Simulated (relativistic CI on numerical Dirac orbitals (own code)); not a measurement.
A reference radial Dirac CI calculation of Md44+ gave the lowest total energy -34584.37926 Ha in 31 SCF steps, from this input:

```
atom Md  Z=101  charge=44  electrons=57
nucleus A=258  rms_radius_fm=5.8921
hamiltonian dirac-coulomb  breit=on  qed=on  c_scale=1
orbitals kli  potential=per-configuration
slater_scale 1
correlation none
mixing on
grid step=0.0125 r_max=3.3
scf mixing=0.4 start=green max_iterations=150 tolerance=2e-08 node_fill=0.05
configurations
  [Kr] 4d10 4f11
  [Kr] 4d9 4f12
  [Kr] 4d8 4f13
end
```

One setting was then changed, and the output read:

```
SCF 1: [Kr] 4d10 4f11
 iter      energy (Ha)   residual   last orbital (Ha)
    1    -34107.427002   9.60e+00   -160.09922
    2    -34521.895197   5.12e+00   -119.04451
    3    -34670.901901   4.66e-01    -81.74956
    4    -34672.926727   3.10e-01    -84.07299
    5    -34673.377149   2.04e-02    -82.02827
    6    -34673.377110   9.22e-04    -81.90400
    7    -34673.377395   2.14e-04    -81.89798
    8    -34673.377430   6.14e-06    -81.89946
    9    -34673.377432   7.48e-06    -81.89952
   10    -34673.377431   1.57e-08    -81.89947
SCF 2: [Kr] 4d9 4f12
 iter      energy (Ha)   residual   last orbital (Ha)
    1    -34086.491690   9.62e+00   -160.09922
    2    -34504.656206   5.13e+00   -118.91763
    3    -34654.356827   4.75e-01    -81.60359
    4    -34656.496787   3.14e-01    -83.95690
    5    -34656.958678   2.09e-02    -81.88073
    6    -34656.958674   8.53e-04    -81.75578
    7    -34656.958946   1.76e-04    -81.74841
    8    -34656.958974   7.69e-06    -81.74967
    9    -34656.958977   7.71e-06    -81.74974
   10    -34656.958976   1.59e-08    -81.74969
SCF 3: [Kr] 4d8 4f13
 iter      energy (Ha)   residual   last orbital (Ha)
    1    -34065.347656   9.64e+00   -160.09922
    2    -34487.279118   5.14e+00   -118.79083
    3    -34637.676079   4.84e-01    -81.45933
    4    -34639.936805   3.17e-01    -83.84354
    5    -34640.411347   2.14e-02    -81.73483
    6    -34640.411407   9.13e-04    -81.60993
    7    -34640.411640   1.55e-04    -81.60050
    8    -34640.411661   9.48e-06    -81.60162
    9    -34640.411665   8.17e-06    -81.60170
   10    -34640.411663   9.17e-08    -81.60165
   11    -34640.411663   3.61e-09    -81.60165
orbital energies (Ha): 3d5/2 -231.3709  4s -133.1685  4p1/2 -126.1554  4p3/2 -110.6437  4d3/2 -99.6796  4d5/2 -96.8343  4f5/2 -82.7426  4f7/2 -81.8995
configuration averages (Ha): Dirac-Coulomb, Breit, QED
  4d10 4f11                   -34673.377431   52.367988   38.021099
  4d9 4f12                    -34656.958976   52.301252   38.018660
  4d8 4f13                    -34640.411663   52.236448   38.016243
levels: no., configuration, term, J, E (cm-1), weight
   1 4d10 4f11              4I*  15/2             0.0  0.72
   2 4d10 4f11              2G*  9/2          21486.7  0.47
   3 4d10 4f11              2H*  11/2         31012.1  0.50
   4 4d10 4f11              2P*  3/2          36670.3  0.39
   5 4d10 4f11              2D*  5/2          64077.9  0.59
   6 4d10 4f11              2F*  7/2          79722.2  0.52
   7 4d10 4f11              4I*  13/2        165330.9  0.90
   8 4d10 4f11              2H*  9/2         185949.2  0.40
   9 4d10 4f11              2H*  11/2        190561.4  0.42
  10 4d10 4f11              2K*  15/2        193208.0  0.49
  11 4d10 4f11              4F*  7/2         193458.2  0.61
  12 4d10 4f11              4S*  3/2         198065.5  0.48
  13 4d10 4f11              4G*  9/2         206878.7  0.69
  14 4d10 4f11              2D*  5/2         209836.4  0.55
lowest total energy -34584.186308 Ha
end: converged
```

Question: Which setting was changed?
A. start potential
B. charge
C. configuration list
D. Slater scale

Answer: D. The Slater scale 0.5.
